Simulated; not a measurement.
Program: an electronic-structure code.

Input file:

```yaml
accuracy: low
crystal:
  lattice:
    - [6.333026, 0.0, 0.0]
    - [0.0, 6.333026, 0.0]
    - [0.0, 0.0, 6.333026]
  atoms:
    - { symbol: O, position: [0.42854784, 0.06658943, 0.90084011] }
    - { symbol: H, position: [0.52313564, 0.05858928, 0.76878603] }
    - { symbol: H, position: [0.28932915, 0.05999855, 0.82878869] }
    - { symbol: O, position: [0.10208555, 0.04426695, 0.63468813] }
    - { symbol: H, position: [0.1359208, -0.0169329, 0.50333412] }
    - { symbol: H, position: [0.02999352, -0.0741409, 0.70968006] }
    - { symbol: O, position: [0.89194714, 0.36258954, 0.8170778] }
    - { symbol: H, position: [1.02124753, 0.28521927, 0.79117729] }
    - { symbol: H, position: [0.89703924, 0.33132009, 0.98280206] }
    - { symbol: O, position: [0.55288889, 0.57962446, 0.45018382] }
    - { symbol: H, position: [0.5476331, 0.69609839, 0.3300229] }
    - { symbol: H, position: [0.42050459, 0.49678816, 0.48009151] }
    - { symbol: O, position: [0.98160141, 0.80116605, 0.91047588] }
    - { symbol: H, position: [0.84278425, 0.81984414, 0.98507575] }
    - { symbol: H, position: [0.98895907, 0.64980885, 0.86360653] }
    - { symbol: O, position: [0.61308611, 0.86437097, 0.19813885] }
    - { symbol: H, position: [0.51557255, 0.9082435, 0.06690255] }
    - { symbol: H, position: [0.64660525, 0.99559987, 0.29490484] }
    - { symbol: S, position: [0.80847615, 0.36629137, 0.43335782] }
    - { symbol: O, position: [0.89343254, 0.38405481, 0.22704502] }
    - { symbol: O, position: [0.66963511, 0.18079436, 0.46011748] }
basis:
  ecutwfc: 420.0
kpoints:
  mp_grid: { grid: [1, 1, 1] }
hamiltonian:
  xc: pbesol
scf:
  occupations: { method: fermi_dirac, width: 0.05 }
  lower_state_search: "off"
  max_iter: 72
md:
  timestep: 0.75
  n_steps: 25
  ensemble: nvt_langevin
  temperature: 500.0
  initial_velocities: maxwell_boltzmann
  seed: 149854
  friction: 0.02
  pressure: 1.0
```

Command:

```bash
$ dft run input.yaml --threads 1 --pin off --max-ram 3072MiB --backend cpu --events-out ev --progress --plain --runs-dir out
```

Q: Does this input run?

A: The program refused the input.

```
Error: invalid value for `md.pressure`: only applies to ensemble: npt_langevin — drop it or switch ensemble
```

The PBEsol dynamics run behind this (21 atoms in its input) lasted 0.03 s of wall time on one thread of Arm Neoverse V1. The host was shared with other jobs. The program was a development build.
